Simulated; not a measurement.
H4ClInO3 (SMILES O.[OH][In]([OH])[Cl]), singlet, at a GFN2-xTB geometry (such geometries of metal compounds can be far from the true shape) (core potentials on In); CAM-B3LYP/def2-SVPD run with an electronic-structure code.

The program was given this input:
Input:
```yaml
crystal:
  periodic: [false, false, false]
  atoms:
    - {symbol: In, position_ang: [-0.04783216, 0.05605073, 0.10135966]}
    - {symbol: Cl, position_ang: [1.78054004, 0.57869726, -1.18613936]}
    - {symbol: O, position_ang: [0.28476925, -0.80199419, 1.83707010]}
    - {symbol: H, position_ang: [1.14822607, -0.60296001, 2.19107122]}
    - {symbol: O, position_ang: [-1.67127461, 1.13214768, -0.15555564]}
    - {symbol: H, position_ang: [-1.48914960, 2.00488473, -0.49562857]}
    - {symbol: O, position_ang: [-1.58618650, -1.69518164, -0.08836151]}
    - {symbol: H, position_ang: [-2.34480170, -1.09465489, -0.07307993]}
    - {symbol: H, position_ang: [-1.45814469, -1.97138393, 0.83015932]}
basis:
  gaussian:
    orbitals: def2-SVPD
hamiltonian:
  xc: cam_b3lyp
```

Problem. What does the program print? Leave out banner, timings and long lists.

Solution. 
```
Functional definition: CAM-B3LYP
1471 factors; their error is unknown
577 factors; integrals over basis functions are off by at most 3.4e-5 eV
mean field evaluation 1: about -23882.6199 eV, gradient 8.5e1 eV
mean field evaluation 2: about -23864.3992 eV, gradient 1.3e2 eV
mean field evaluation 4: about -23895.2631 eV, gradient 6.0e0 eV
mean field evaluation 8: about -23895.3205 eV, gradient 5.5e-2 eV
mean field evaluation 16: about -23895.4325 eV, gradient 5.5e-5 eV
mean field -23895.43246070 eV, -878.1409460248 hartree, gradient 2.1e-5 eV, S^2 0.000000; 0 other end points of the search recorded, 0 dependent functions left out
reference -23895.43260876 eV, -878.1409514661 hartree; 33, 33 occupied and 127, 127 virtual orbitals, 1471 factors
Total energy: -23895.43260876 eV, -878.1409514661 hartree
```
